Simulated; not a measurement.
PBE against PBE0 for Ti2Cl6, multiplicity 1. Each level is taken at its own relaxed geometries (where no basis is named, def2-SVP; DFT functionals carry a dispersion term only where D3 is named).

The structure compared is the lowest at PBE0 among those that both levels reach and that pass the checks made (modes over 15 cm⁻¹, clear bonding, no singlet with degenerate open orbitals and, where defined, T1 under 0.022 for singlets or 0.03 for open shells and <S²> within 0.1 of the pure value). Its geometry at PBE0:

```xyz
8

Ti     0.0000     0.0000    -1.3533
Ti     0.0000     0.0000     1.3533
Cl     0.0000     1.8981    -2.4228
Cl     0.0000    -1.8981    -2.4228
Cl     0.0000     1.8981     2.4228
Cl     0.0000    -1.8981     2.4228
Cl     1.8894     0.0000     0.0000
Cl    -1.8894     0.0000     0.0000
```
Charge 0, spin multiplicity 1.

```json
[
 {"quantity": "shortest Cl–Ti bond (Å)", "PBE": "2.193", "PBE0": "2.179", "PBE − PBE0": "+0.014"},
 {"quantity": "longest Cl–Ti bond (Å)", "PBE": "2.342", "PBE0": "2.324", "PBE − PBE0": "+0.018"},
 {"quantity": "highest mode (cm⁻¹)", "PBE": "494", "PBE0": "513", "PBE − PBE0": "-18"},
 {"quantity": "harmonic zero-point energy (kcal/mol)", "PBE": "5.89", "PBE0": "6.13", "PBE − PBE0": "-0.24"}
]
```

The ab initio and DFT runs are restricted. Only some starts were tried; other isomers or loose complexes may lie lower. Modes are matched by rank, not by symmetry. 

PBE0 is itself an approximate functional, so these are differences between two approximations. Differences are taken before rounding.
Like structures have the same bonds, angles within 12° and torsions within 30°; open shells and d-metal species must also agree within 0.045 Å and 12 % in the top mode, and such a diatomic may not be both longer by over 0.015 Å and stiffer by over 3 % at one level, to screen out the grossest mismatches of electronic state.
Bonds are judged by distance (1.2 times the sum of covalent radii, 1.32 for bridging hydrogen, 1.5 where pieces are held stiffly; atoms across a flat four-ring of two O, N, S or halogen bridges, and doubly bridged s-block atoms, are not joined).
